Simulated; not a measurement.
Reactions of CH₇FGeSi, SMILES `C[SiH2][GeH2][F]`.

Program: an electronic-structure code. Geometries: PBE0-D4/def2-TZVP. ΔE: electronic, gas phase. CCSD(T)/CBS is the MP2 limit (def2-TZVPP, def2-QZVPP) plus CCSD(T) − MP2 in def2-TZVPP, frozen cores. This one scheme is used for every species. Functionals use def2-TZVPP. Triplets are unrestricted, without spin–orbit coupling. For Ge outer-core shells are correlated without core-valence functions, which leaves a few kJ/mol of doubt a bond. Scalar relativity is left out up to krypton. One conformer a species, not always the lowest.

```json
{"reaction": "`C[SiH2][GeH2][F]` → `[CH2]` (triplet) + `[F][GeH2][SiH3]`", "CCSD(T)/CBS(def2) (eV)": "4.95"}
{"reaction": "`C[SiH2][GeH2][F]` → `C[SiH3]` + `[F][GeH]`", "CCSD(T)/CBS(def2) (eV)": "1.32"}
{"reaction": "`C[SiH2][GeH2][F]` + `BNC` → `BN(C)[SiH2]C` + `[F][GeH3]`", "CCSD(T)/CBS(def2) (eV)": "-0.27"}
{"reaction": "`C[SiH2][GeH2][F]` + H₂ → `C[SiH2][GeH3]` + H–F", "CCSD(T)/CBS(def2) (eV)": "?"}
{"reaction": "`C[SiH2][GeH2][F]` + H₂ → `[F][GeH2][SiH3]` + CH₄", "CCSD(T)/CBS(def2) (eV)": "?"}
{"reaction": "`C[SiH2][GeH2][F]` + H₂S → `[F][GeH2][SH]` + `C[SiH3]`", "CCSD(T)/CBS(def2) (eV)": "-0.40"}
{"reaction": "`C[SiH2][GeH2][F]` + H₂S → `[F][GeH2][SiH2]S` + CH₄", "CCSD(T)/CBS(def2) (eV)": "-0.60"}
{"reaction": "`C[SiH2][GeH2][F]` + H₂O → `C[SiH2][GeH2][OH]` + H–F", "CCSD(T)/CBS(def2) (eV)": "?"}
{"reaction": "`C[SiH2][GeH2][F]` + silanol → `C[SiH2]O[SiH3]` + `[F][GeH3]`", "CCSD(T)/CBS(def2) (eV)": "-1.01"}
{"reaction": "`C[SiH2][GeH2][F]` + H₂O → `[OH][GeH2][F]` + `C[SiH3]`", "CCSD(T)/CBS(def2) (eV)": "-0.27"}
```

(1) Fill in the missing values. (Best estimate.)

Largest T1 diagnostic: 0.014, for `[F][GeH]`.

## Answers

(1) The calculation gave: `C[SiH2][GeH2][F]` + H₂ → `C[SiH2][GeH3]` + H–F: +0.27 eV; `C[SiH2][GeH2][F]` + H₂ → `[F][GeH2][SiH3]` + CH₄: -0.26 eV; `C[SiH2][GeH2][F]` + H₂O → `C[SiH2][GeH2][OH]` + H–F: +0.36 eV.

Wall times of runs on species here (2 to 15 atoms): PBE0-D4/def2-TZVPP single point (20 runs), 0.05 to 11 s each on 2 to 4 threads; CCSD(T)/def2-TZVPP single point (20 runs), 0.1 s to 13 min each on 2 to 4 threads, plus one NVIDIA H100 GPU for 3 of the runs; PBE0-D4/def2-TZVP relaxation (20 runs), 0.15 s to 4 min each on 2 to 4 threads; PBE0-D4/def2-TZVP vibrational analysis (19 runs), 0.15 s to 6.1 min each on 2 to 4 threads. They ran on various AMD EPYC, Arm Neoverse and Intel Xeon processors (where recorded). Some hosts and some GPUs were shared with other jobs. The program was a development build.
